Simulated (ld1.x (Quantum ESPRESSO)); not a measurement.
# Ranking TM potentials for plutonium (Pu)

All share these settings but for the change named:

- Element: Pu
- Generator: ld1.x (Quantum ESPRESSO) 7.5
- Type: norm-conserving Troullier–Martins (Kleinman–Bylander form)
- Functional: PBE
- Relativity: scalar-relativistic
- Frozen core: [Xe] 4f14 5d10
- Valence charge: 16
- Reference configuration: 5f5 6s2 6p6 6d0 7s0 7p0 (charge +3)
- Partial waves: 6s (bound): rc 2.30 bohr; 6d (bound, empty): rc 3.25 bohr; 5f (bound): rc 1.05 bohr; 6p (bound): rc 1.90 bohr
- Local potential: the p channel
- Core correction: none

Cutoff: the first of the cutoffs (Ry, on a coarse ladder) from which the occupation-weighted sum of valence levels, in a spherical-Bessel basis at the reference potential, stays within 10 and 1 mRy of its value at 400 Ry; the density cutoff is not measured.

The base gives 160 Ry.

Of 7 variants that were run, those that failed, showed a ghost or another fault, or gave nearly equal values are left out.

A variant can come out equal or close to the base.

Question: Rank these variants from softest to hardest (loose cutoff).
A. wave 5f (bound): rc 1.05 bohr becomes 5f (bound): rc 0.96 bohr
B. wave 5f (bound): rc 1.05 bohr becomes 5f (bound): rc 1.10 bohr
C. wave 5f (bound): rc 1.05 bohr becomes 5f (bound): rc 1.42 bohr
D. wave 5f (bound): rc 1.05 bohr becomes 5f (bound): rc 0.86 bohr
E. wave 5f (bound): rc 1.05 bohr becomes 5f (bound): rc 1.30 bohr

Answer: C (120 Ry), E (140 Ry), B (160 Ry), A (200 Ry), D (260 Ry).

Time and hardware: 6 timed runs behind this took 2.2 to 2.3 s of wall time each (median 2.2 s), on one thread (processor not recorded).
